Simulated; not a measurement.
Results of a calculation; reference values are marked as such.
Ionisation ladder of silicon, from Si II to Si X. Each ion is in the ground configuration listed by NIST, and IE = E(next ion) - E(this ion). Code: a radial shooting solver on a logarithmic mesh with Libxc functionals. Model: non-relativistic Kohn-Sham, r2SCAN, spin-polarised, spherical densities, point nucleus; open shells are filled with parallel spins first; meta-GGA in the generalised Kohn-Sham scheme.

species  configuration  E (hartree)  IE, Delta-SCF (eV)  -e(HOMO) (eV)     HOMO  <r> HOMO (bohr)  IE, NIST (eV)       kind  error (eV)
Si II     [Ne] 3s2 3p1   -289.03389              16.194         12.184    3p up             2.44         16.346       exp.      -0.152
Si III        [Ne] 3s2   -288.43877              32.867         28.659       3s             1.97         33.493       exp.      -0.626
Si IV         [Ne] 3s1   -287.23092              45.010         40.571    3s up             1.85         45.142       exp.      -0.132
Si V              [Ne]   -285.57684              168.62         150.43       2p            0.531         166.77       exp.        +1.9
Si VI     [He] 2s2 2p5   -279.38001              206.13         187.14  2p down            0.510         205.28  semi-emp.        +0.8
Si VII    [He] 2s2 2p4   -271.80498              244.47         225.27  2p down            0.492         246.57  semi-emp.        -2.1
Si VIII   [He] 2s2 2p3   -262.82069              306.69         283.94    2p up            0.462         303.59  semi-emp.        +3.1
Si IX     [He] 2s2 2p2   -251.55008              353.09         329.70    2p up            0.446          351.3  semi-emp.        +1.8
Si X      [He] 2s2 2p1   -238.57421              399.91         376.56    2p up            0.433         401.38  semi-emp.        -1.5

Reference values: NIST Atomic Spectra Database (exp. = measured, semi-emp. = semi-empirical, theory = theoretical value adopted there). The ionisation energy per charge of the ion left behind rises most, in proportion, at Si V ([Ne]), from 11.252 to 33.725 eV. Against the entries that are not theoretical the mean signed error is -0.1 % and the largest -1.9 %. Open shells are spherical and high-spin; term and fine-structure splittings are not resolved.

Time and hardware: 10 timed runs behind this needed 0.05 to 3.5 s of wall time each (median 0.07 s), on one thread (processor not recorded).
